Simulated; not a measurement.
Reactions of C₂H₆FN (`CC(N)F`).

Program: an electronic-structure code. Geometries: PBE0-D4/def2-TZVP. ΔE: electronic, gas phase. CCSD(T)/CBS is the MP2 limit (def2-TZVPP, def2-QZVPP) plus CCSD(T) − MP2 in def2-TZVPP, frozen cores. This one scheme is used for every species. Triplets are unrestricted, without spin–orbit coupling. For Ge, Se outer-core shells are correlated without core-valence functions, which leaves a few kJ/mol of doubt a bond. Scalar relativity is left out up to krypton. One conformer a species, not always the lowest.

Question: Order these by ΔE at CCSD(T)/CBS, lowest first. (Best estimate.)
A. `CC(N)F` + `O[SiH2]F` → `NC(F)O[SiH2]F` + CH₄
B. `CC(N)F` + H₂Se → `NC(F)[SeH]` + CH₄
C. `CC(N)F` + `C=C=CO` → `C=C=COC` + `NCF`
D. `CC(N)F` + H₂ → `CCF` + NH₃
E. `CC(N)F` → `[CH]F` + CH₃NH₂
F. `CC(N)F` + CH₃NH₂ → `CNC(C)N` + H–F
G. `CC(N)F` → `[CH2]` (triplet) + `NCF`
H. `CC(N)F` + `[SH][GeH3]` → `[CH3][GeH2][SH]` + `NCF`

Answer: D (-46.5 kJ/mol), H (-17.1 kJ/mol), F (+2.2 kJ/mol), A (+16.3 kJ/mol), B (+30.2 kJ/mol), C (+58.6 kJ/mol), E (+432.0 kJ/mol), G (+455.5 kJ/mol).

Largest T1 diagnostic: 0.018, for `[CH]F`.

Wall times of runs on species here (2 to 15 atoms): PBE0-D4/def2-TZVPP single point (19 runs), 0.05 to 3.4 s each; PBE0-D4/def2-TZVP vibrational analysis (17 runs), 0.15 s to 4.3 min each. They ran on 2 to 4 threads of various AMD EPYC, Arm Neoverse and Intel Xeon processors (where recorded). Some hosts were shared with other jobs. The program was a development build.
